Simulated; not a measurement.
Values are calculated unless marked as measured or tabulated.
Fm61+, 39 electrons, occupied as [Kr] 4d3. Level of theory: scalar-relativistic Kohn-Sham, LDA (Slater exchange, VWN5 correlation), spin-polarised, spherical densities, finite nucleus; open shells are filled with parallel spins first (spin-orbit coupling, left out, can overturn this in heavy ions); Fermi nuclear charge, rms radius 5.89 fm (estimated from 0.836 A^(1/3) + 0.57 fm) (a radial shooting solver on a logarithmic mesh with Libxc functionals).

Normalised radial functions P(r) = r R(r), r in bohr:

| r | 4s down | 4p up | 4d up |
|---|---|---|---|
| 0.0005009 | 0.2791 | 0.0060 | 0.0000 |
| 0.0006368 | 0.3243 | 0.0088 | 0.0000 |
| 0.000803 | 0.3729 | 0.0126 | 0.0001 |
| 0.001021 | 0.4277 | 0.0184 | 0.0001 |
| 0.001287 | 0.4842 | 0.0264 | 0.0002 |
| 0.001637 | 0.5443 | 0.0383 | 0.0004 |
| 0.002081 | 0.6029 | 0.0555 | 0.0007 |
| 0.002624 | 0.6532 | 0.0792 | 0.0014 |
| 0.003336 | 0.6913 | 0.1138 | 0.0025 |
| 0.00424 | 0.7047 | 0.1623 | 0.0047 |
| 0.005348 | 0.6814 | 0.2267 | 0.0086 |
| 0.006798 | 0.6042 | 0.3159 | 0.0158 |
| 0.008573 | 0.4631 | 0.4274 | 0.0285 |
| 0.0109 | 0.2370 | 0.5693 | 0.0516 |
| 0.01385 | -0.0694 | 0.7310 | 0.0919 |
| 0.01747 | -0.4177 | 0.8869 | 0.1573 |
| 0.02221 | -0.7699 | 1.0077 | 0.2661 |
| 0.02824 | -1.0069 | 1.0234 | 0.4326 |
| 0.03561 | -0.9969 | 0.8627 | 0.6584 |
| 0.04527 | -0.6276 | 0.4503 | 0.9494 |
| 0.05709 | 0.0720 | -0.1782 | 1.2369 |
| 0.07258 | 0.9292 | -0.9127 | 1.4255 |
| 0.09226 | 1.4651 | -1.4009 | 1.3272 |
| 0.1164 | 1.2158 | -1.2624 | 0.8027 |
| 0.1479 | 0.0569 | -0.3193 | -0.1903 |
| 0.1865 | -1.4051 | 1.0369 | -1.3103 |
| 0.2371 | -2.3238 | 2.1048 | -2.1017 |
| 0.3015 | -2.1113 | 2.1792 | -2.0928 |
| 0.3802 | -1.2312 | 1.4443 | -1.4278 |
| 0.4833 | -0.4332 | 0.5904 | -0.6298 |
| 0.6144 | -0.0854 | 0.1390 | -0.1668 |
| 0.7748 | -0.0091 | 0.0182 | -0.0255 |

4s down: eigenvalue -4954.0 eV, 3 radial nodes at r = 0.0132, 0.0559, 0.149 bohr, <r> = 0.258 bohr, 90 % of the charge inside 0.366 bohr. 4p up: eigenvalue -4424.6 eV, 2 radial nodes at r = 0.0538, 0.157 bohr, <r> = 0.274 bohr, 90 % of the charge inside 0.391 bohr. 4d up: eigenvalue -3991.9 eV, 1 radial node at r = 0.142 bohr, <r> = 0.272 bohr, 90 % of the charge inside 0.395 bohr.

Cost: the run behind this took 0.18 s of wall time on one thread (processor not recorded).
